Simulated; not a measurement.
The vanadium ion V21+, configuration [He] (the NIST ground configuration).

All-electron calculation, scalar-relativistic Kohn-Sham, HCTH/407, spin-polarised, spherical densities, point nucleus. Program: a radial shooting solver on a logarithmic mesh with Libxc functionals.

Energy parts (Ry):
part                       energy
total                 -1036.09144
kinetic                1050.38921
electron-nucleus      -2115.69678
Hartree                  57.15438
exchange-correlation    -27.93826

Orbitals (lengths in bohr, moments of r in powers of bohr; <r^-3> diverges for s and p1/2):
orbital  occ.  eigenvalue (Ry)     <r^2>  <r^-3>      <r>
1s          2        -493.4113  0.005794       -  0.06575
2s          0        -117.4852   0.08500       -   0.2698
2p          0        -114.4917   0.06345   445.5   0.2297

The highest occupied level is 1s at -6713.2 eV. Summed over all electrons, <r^2> = 0.01159 bohr^2, which gives a Langevin (diamagnetic) susceptibility term of -0.00918 x 10^-6 cm^3/mol. For comparison, the ionisation energy in NIST's Atomic Spectra Database is 6851.3 eV (theoretical). In exact Kohn-Sham theory the highest level is minus the ionisation energy, but local and semilocal functionals leave it too shallow, through self-interaction and a potential that decays too fast; potentials with the right tail come closer.

Cost: the run behind this took 0.05 s on one thread of Arm Neoverse V2. The host was shared with other jobs.
